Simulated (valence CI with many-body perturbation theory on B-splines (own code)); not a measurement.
**Forbidden lines of At²⁰⁺**

Level of theory: configuration interaction combined with many-body perturbation theory (CI+MBPT): five valence electrons over a frozen Dirac-Fock core [Kr] 4d10 4f14, radial functions for each j: 11 s, 11 p, 10 d, 8 f, 5 g, 2 h, with the one-electron correlation potential Σ1, the two-electron term Σ2, the three-electron term Σ3, Breit, model QED; selected CI, second order for the rest, scaled by the run's own slope (own B-spline code, finite nucleus).

No measured spectrum was set against this ion. As an estimate, levels hold to about 250 cm⁻¹ or 0.2 % of their energy and the worst to 1 %, as in measured heavy ions of charge 2 to 7. The list stops below the first excitations out of the core.

Lines 1 to 12 of 12 in falling wavelength, among levels below 80.036 eV, chosen from the decays that carry over 1 % of a level's rate. Wavelengths and rates use the calculated energies, so an error of 1000 cm⁻¹ moves a line at 35.43 nm by 0.35 % and its rate by three times that or more. Electric multipoles are in the length gauge with retardation, E1 and E2 with the static RPA response of the core. M1 uses the relativistic operator with retardation. S is in atomic units (e²a₀⁴ for E2 and M2, e²a₀⁶ for E3), for M1 in squared Bohr magnetons. Weak lines are less certain than strong ones. Lines between different terms over intervals too small for the method are left out, as are lines whose strength nearly cancels.

Levels are named by their leading jj configuration (3d3/2^4 stands for four electrons in 3d with j = 3/2), which in mixed levels can hold well under half, so a name can repeat and another be missing.

| λ vac (nm) | Upper | Lower | Type | A (s⁻¹) | S (a.u.) |
| --- | --- | --- | --- | --- | --- |
| 35.43 | (5s^2 5p1/2 5p3/2^2) J=3/2 | (5s^2 5p1/2^2 5p3/2) J=3/2 | M1 | 4.32e+05 | 2.85e+00 |
| 35.43 | (5s^2 5p1/2 5p3/2^2) J=3/2 | (5s^2 5p1/2^2 5p3/2) J=3/2 | E2 | 7.48e+03 | 1.49e-01 |
| 34.89 | (5s^2 5p3/2^3) J=3/2 | (5s^2 5p1/2 5p3/2^2) J=1/2 | M1 | 1.10e+05 | 6.90e-01 |
| 34.89 | (5s^2 5p3/2^3) J=3/2 | (5s^2 5p1/2 5p3/2^2) J=1/2 | E2 | 9.76e+03 | 1.80e-01 |
| 32.82 | (5s^2 5p1/2 5p3/2^2) J=5/2 | (5s^2 5p1/2^2 5p3/2) J=3/2 | M1 | 7.70e+04 | 6.05e-01 |
| 32.82 | (5s^2 5p1/2 5p3/2^2) J=5/2 | (5s^2 5p1/2^2 5p3/2) J=3/2 | E2 | 3.24e+04 | 6.60e-01 |
| 31.74 | (5s^2 5p3/2^3) J=3/2 | (5s^2 5p1/2 5p3/2^2) J=5/2 | M1 | 1.40e+05 | 6.63e-01 |
| 31.74 | (5s^2 5p3/2^3) J=3/2 | (5s^2 5p1/2 5p3/2^2) J=5/2 | E2 | 6.56e+04 | 7.54e-01 |
| 30.01 | (5s^2 5p1/2 5p3/2^2) J=1/2 | (5s^2 5p1/2^2 5p3/2) J=3/2 | M1 | 2.96e+05 | 5.93e-01 |
| 30.01 | (5s^2 5p1/2 5p3/2^2) J=1/2 | (5s^2 5p1/2^2 5p3/2) J=3/2 | E2 | 3.51e+04 | 1.53e-01 |
| 29.62 | (5s^2 5p3/2^3) J=3/2 | (5s^2 5p1/2 5p3/2^2) J=3/2 | M1 | 6.00e+05 | 2.31e+00 |
| 29.62 | (5s^2 5p3/2^3) J=3/2 | (5s^2 5p1/2 5p3/2^2) J=3/2 | E2 | 1.56e+04 | 1.27e-01 |

Time and hardware: the run behind this took 1.7 min on one thread of Arm Neoverse V2. The host was shared with other jobs, which can slow a run.
